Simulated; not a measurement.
Results of a calculation; reference values are marked as such.
W16+, 58 electrons, occupied as [Kr] 4d10 4f10.75 5s1 5f0.25 (fractional occupations, a model configuration). Code: a radial shooting solver on a logarithmic mesh with Libxc functionals. Model: Dirac Kohn-Sham, BLYP, spin-unpolarised, spherical densities, finite nucleus; open shells are shared between the two j in proportion to 2j + 1; Fermi nuclear charge, rms radius 5.3658 fm.

Radial electron density D(r) = 4 pi r^2 rho(r):

```
   r/bohr * D(r) (the largest magnitude, 135, reaches the edge; | marks zero)
 0.003104 |               *
 0.003585 |                  *
 0.004107 |                     *
 0.004705 |                        *
 0.005434 |                            *
 0.006225 |                               *
 0.007132 |                                  *
 0.008171 |                                     *
 0.009437 |                                        *
  0.01081 |                                         *
  0.01239 |                                          *
  0.01431 |                                         *
  0.01639 |                                        *
  0.01878 |                                       *
  0.02169 |                                     *
  0.02484 |                                     *
  0.02846 |                                      *
  0.03261 |                                        *
  0.03766 |                                             *
  0.04315 |                                                 *
  0.04943 |                                                     *
  0.05709 |                                                      *
  0.06541 |                                                    *
  0.07494 |                                                *
  0.08654 |                                            *
  0.09915 |                                          *
   0.1136 |                                           *
   0.1301 |                                              *
   0.1503 |                                                 *
   0.1722 |                                                *
   0.1973 |                                          *
   0.2278 |                                 *
    0.261 |                           *
   0.2991 |                        *
   0.3454 |                          *
   0.3957 |                             *
   0.4533 |                            *
   0.5194 |                        *
   0.5998 |                 *
   0.6872 |           *
   0.7873 |      *
   0.9093 |   *
    1.042 | *
    1.193 |*
    1.378 *
    1.579 *
    1.809 *
    2.073 *
    2.394 *
    2.743 *
    3.142 *
```

D(r) has 4 maxima, at r = 0.0126, 0.0566, 0.156, 0.415 bohr, and minima at 0.0245, 0.102, 0.297 bohr, inside which lie 2.02, 11.17, 29.90 electrons.

The run behind this took 0.13 s on one thread of Arm Neoverse V2. The host was shared with other jobs.
